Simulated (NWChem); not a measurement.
System: C$_{3}$H$_{12}$AlN; SMILES of its parts CN(C)C.[AlH3]

NWChem input:

```
start job
memory heap 200 mb stack 900 mb global 1100 mb
geometry units angstroms
  Al     0.742007     1.037715     0.949142
  H      2.227054     0.650276     0.601685
  H      0.164079     2.367376     0.336549
  H      0.158996     0.550640     2.327267
  C      0.188246    -0.028551    -1.642550
  N     -0.213311    -0.298184    -0.272982
  C     -1.645574    -0.116466    -0.112892
  C      0.181109    -1.638998     0.122923
  H     -0.289811    -0.713461    -2.350710
  H      1.270462    -0.123923    -1.718483
  H     -0.078325     0.998728    -1.891831
  H     -1.906205    -0.279194     0.933300
  H     -2.217625    -0.804448    -0.744214
  H     -1.901945     0.910553    -0.368935
  H     -0.298941    -2.405101    -0.494950
  H      1.264351    -1.727034     0.037244
  H     -0.088077    -1.792497     1.166967
end
basis spherical
  * library def2-svp
end
dft
  xc xpbe96 cpbe96
  disp vdw 4
  iterations 150
end
driver
  maxiter 120
end
task dft optimize
task dft freq
```

The level has its own optimisation; frequencies are unscaled.

### Question
Give the results of this calculation. (PBE-D3(BJ)/def2-SVP.) Quantities: r Al–H (Å); r Al–N (Å); r C–N (Å); highest harmonic frequency (cm⁻¹); lowest (cm⁻¹); zero-point energy (kcal/mol); dipole (D).

### Answer
| Property | Result |
|---|---|
| r Al–H (Å) | 1.619 |
| r Al–N (Å) | 2.096 |
| r C–N (Å) | 1.479 |
| highest harmonic frequency (cm⁻¹) | 3098 |
| lowest (cm⁻¹) | 144 |
| zero-point energy (kcal/mol) | 87.5 |
| dipole (D) | 5.25 |
